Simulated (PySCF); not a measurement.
## Working out the ionisation energy of At

At [Xe] 4f14 5d10 6s2 6p5 (2P) → At⁺ [Xe] 4f14 5d10 6s2 6p4 (3P). Calculation: PySCF 2.14, in x2c-TZVPPall with one added diffuse shell each of s, p, d, f type (12s8p7d4f, 99 functions); the spin-free X2C one-electron Hamiltonian (Gaussian nucleus). Frozen: [Kr] 4d10 4f14. Energies in hartree (1 hartree = 27.21139 eV):

| part | At (lower) | At⁺ (upper) |
| --- | --- | --- |
| UHF | -22867.154040 | -22866.823247 |
| MP2 opposite-spin | -0.388410 | -0.367060 |
| MP2 same-spin | -0.224838 | -0.215395 |

Question: What does Hartree-Fock give?

Answer: (-22866.823247) − (-22867.154040) = 0.330793 hartree = 9.001 eV.

Question: What do MP2 and SCS-MP2 (6/5 opposite-spin, 1/3 same-spin) give?

Answer: The opposite-spin parts differ by 0.581 eV and the same-spin parts by 0.257 eV. MP2: 9.001 + (0.581) + (0.257) = 9.839 eV. SCS-MP2: 9.001 + 1.2 × (0.581) + (0.257)/3 = 9.784 eV.

Reference: 9.318 eV (measured; NIST Atomic Spectra Database, ionization energies), between the lowest levels; spin-orbit coupling is absent from the calculation.

What remains against the reference includes basis incompleteness, the frozen core and correlation beyond second order.

Of two of the runs behind this (PySCF), the shorter took 0.93 s of wall time and the longer 0.94 s, on one thread of Arm Neoverse V2. The hosts were shared, so the times are rough. Work shared with other runs, such as the integrals, isn't counted.
